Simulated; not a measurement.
Coulomb parameter of the 5f shell of the californium ion Cf3+ in the model configuration [Rn] 5f8 7p1, as a second difference U = [E(n + 0.5) + E(n - 0.5) - 2 E(n)] / (0.5)^2 with all orbitals relaxed. "Bare": the charge of the atom changes with n. "Screened": the 7p shell takes up the change at fixed total charge, which measures U(5f,5f) + U(7p,7p) - 2 U(5f,7p). All-electron calculation, Dirac Kohn-Sham, PBE, spin-unpolarised, spherical densities, finite nucleus; open shells are shared between the two j in proportion to 2j + 1; Fermi nuclear charge, rms radius 5.84 fm (estimated from 0.836 A^(1/3) + 0.57 fm). Program: a radial shooting solver on a logarithmic mesh with Libxc functionals. Estimate both.

Answer. U(bare) = 15.823 eV, U(screened by 7p) = 5.987 eV.

Run times: 5 timed runs behind this took 0.21 to 0.22 s of wall time each (median 0.21 s), on one thread (processor not recorded).
